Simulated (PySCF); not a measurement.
Job file and geometry (Å, from GFN2-xTB) of an NMR shielding run on SMILES Cl[Si@H]1OCCOCO1, C$_{3}$H$_{7}$ClO$_{3}$Si, GIAO PBE0/pcSseg-1 NMR shielding, non-relativistic, gas phase (PySCF 2.14.0, density-fitted response routines); density fitting, a coarse starting grid and PySCF grid level 2 are the driver's defaults:

```
$ OMP_NUM_THREADS=1 python probes_run.py task.json out

{"job": {"kind": "nmr", "xc": "PBE0", "basis": "pcSseg-1"}, "charge": 0, "multiplicity": 1}
Cl     3.346637    -0.090084     0.984958
Si     1.726435    -0.091973    -0.147280
O      0.844813    -1.332233     0.415865
C     -0.507720    -1.572452     0.154789
C     -1.344221    -0.297278     0.273304
O     -0.988711     0.638123    -0.732764
C     -0.223908     1.712975    -0.306014
O      1.036839     1.356372     0.149404
H      2.018475    -0.253770    -1.563993
H     -0.615416    -1.974587    -0.857885
H     -0.853745    -2.312560     0.881143
H     -2.401183    -0.542328     0.129827
H     -1.201622     0.139760     1.266804
H     -0.718199     2.263054     0.511691
H     -0.122888     2.364970    -1.181763
```

Q: What does the program print?

A: 
```
coarse grid: 14104 points
cycle   1  E = -1093.0509294286  dE =  1.450e+00  |g| = 9.788e-01  |ddm| = 3.539e+00
cycle   2  E = -1092.8754216263  dE =  1.755e-01  |g| = 1.398e+00  |ddm| = 1.684e+00
cycle   3  E = -1093.2145825338  dE = -3.392e-01  |g| = 9.614e-02  |ddm| = 1.098e+00
cycle   4  E = -1093.2159386408  dE = -1.356e-03  |g| = 4.978e-02  |ddm| = 1.130e-01
cycle   5  E = -1093.2163761689  dE = -4.375e-04  |g| = 1.220e-02  |ddm| = 4.274e-02
cycle   6  E = -1093.2163990920  dE = -2.292e-05  |g| = 3.629e-03  |ddm| = 1.050e-02
cycle   7  E = -1093.2164016169  dE = -2.525e-06  |g| = 5.318e-04  |ddm| = 3.474e-03
final grid: 128528 points
cycle   8  E = -1093.2938939573  dE = -2.640e-05  |g| = 1.433e-02  |ddm| = 2.236e-02
cycle   9  E = -1093.2938596510  dE =  3.431e-05  |g| = 2.011e-02  |ddm| = 1.898e-02
cycle  10  E = -1093.2939284677  dE = -6.882e-05  |g| = 1.097e-03  |ddm| = 1.176e-02
cycle  11  E = -1093.2939286896  dE = -2.219e-07  |g| = 3.119e-04  |ddm| = 1.090e-03
cycle  12  E = -1093.2939287060  dE = -1.639e-08  |g| = 1.089e-04  |ddm| = 2.714e-04
cycle  13  E = -1093.2939287079  dE = -1.948e-09  |g| = 2.778e-05  |ddm| = 9.063e-05
cycle  14  E = -1093.2939287081  dE = -1.362e-10  |g| = 5.883e-06  |ddm| = 2.337e-05
converged SCF energy = -1093.2939287081

GIAO shielding tensors (ppm)
atom      isotropic    diamagn.    paramagn.     s11        s22        s33       span
  0 Cl     915.591    1148.485    -232.894    828.012    879.723   1039.037    211.025
  1 Si     379.170     880.079    -500.909    345.999    386.446    405.065     59.066
  2 O      261.584     396.648    -135.064    218.023    264.081    302.649     84.626
  3 C      117.901     243.558    -125.657     93.425    111.035    149.244     55.820
  4 C      109.987     248.486    -138.499     77.767    102.750    149.445     71.678
  5 O      236.277     398.954    -162.677    158.513    272.786    277.534    119.021
  6 C       91.576     239.152    -147.577     71.611     90.119    112.997     41.386
  7 O      210.833     399.218    -188.385    120.908    210.433    301.157    180.249
  8 H       26.512      29.175      -2.664     22.531     24.310     32.694     10.164
  9 H       27.451      29.441      -1.990     22.621     26.032     33.700     11.079
 10 H       27.650      28.417      -0.768     22.567     26.712     33.669     11.102
 11 H       27.474      29.385      -1.911     22.359     26.712     33.351     10.992
 12 H       27.964      31.555      -3.591     24.452     26.692     32.748      8.296
 13 H       26.713      28.505      -1.792     21.407     26.320     32.412     11.005
 14 H       26.209      27.913      -1.704     21.377     25.795     31.454     10.077
```

Q: Turn these shieldings into chemical shifts. Scale: HCl for $^{35}$Cl (949.78 ppm); $^{29}$Si (349.16 ppm) and $^{13}$C (186.93 ppm) and $^{1}$H (31.72 ppm) against TMS; $^{17}$O (336.08 ppm) vs H2O (reference shieldings calculated alike).

A: Averaging equivalent atoms: Cl 0: 34; Si 1: -30.0; O 7: 125.2; O 5: 99.8; O 2: 74.5; C 6: 95.3; C 4: 76.9; C 3: 69.0; H 14: 5.51; H 8: 5.21; H 13: 5.00; H 9: 4.27; H 11: 4.24; H 10: 4.07; H 12: 3.75 ppm. Experimental scales use liquid or dissolved standards, which lie at an offset from isolated H2O (liquid H2O: subtract about 36 ppm).

Size and cost of the density-fitted run: 185 basis functions, 67 s wall time on 1 thread of an Arm Neoverse N1, shared host; peak memory 0.83 GiB.
